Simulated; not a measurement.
The numbers below are computed, except where a source is named.
Effect of the nuclear size on neutral meitnerium, [Rn] 5f14 6d7 7s2. Code: a radial shooting solver on a logarithmic mesh with Libxc functionals. Model: Dirac Kohn-Sham, relativistic LDA (MacDonald-Vosko exchange, VWN5 correlation), spin-unpolarised, spherical densities, finite nucleus; open shells fill j = l - 1/2 first; Fermi nuclear charge, rms radius 6.02 fm. The rms radius is varied about that value; shifts are against it.

rms radius (fm)  total energy shift (eV)  density at nucleus (e/bohr^3)  1s1/2 shift (meV)  2s1/2 shift (meV)  6s1/2 shift (meV)  6p1/2 shift (meV)  7s1/2 shift (meV)  6d5/2 shift (meV)  7p1/2 (empty) shift (meV)
4.8879                              -683                      3.129e+07            -245000             -50300               -229              -21.6              -21.0               9.55                       1.86
5.7126                              -187                      2.736e+07             -67300             -13800              -62.7              -5.95              -5.75               2.62                      0.510
6.0196                                 0                      2.615e+07              0.000              0.000              0.000              0.000              0.000              0.000                      0.000
6.2905                               166                      2.518e+07              59800              12300               55.6               5.31               5.10              -2.33                     -0.452
6.7841                               472                      2.359e+07             170000              34700                158               15.1               14.5              -6.61                      -1.28

Slopes of the eigenvalues against <r^2> in GHz/fm^2, as finite differences over the two radii next to the reference (eigenvalue slopes, not the field-shift constants of lines): 1s1/2 4430000, 2s1/2 908000, 6s1/2 4120, 6p1/2 392, 7s1/2 378, 6d5/2 -172, 7p1/2 (empty) -33.5.

Time and hardware: 5 timed runs behind this took 0.18 to 0.21 s of wall time each (median 0.19 s), on one thread (processor not recorded).
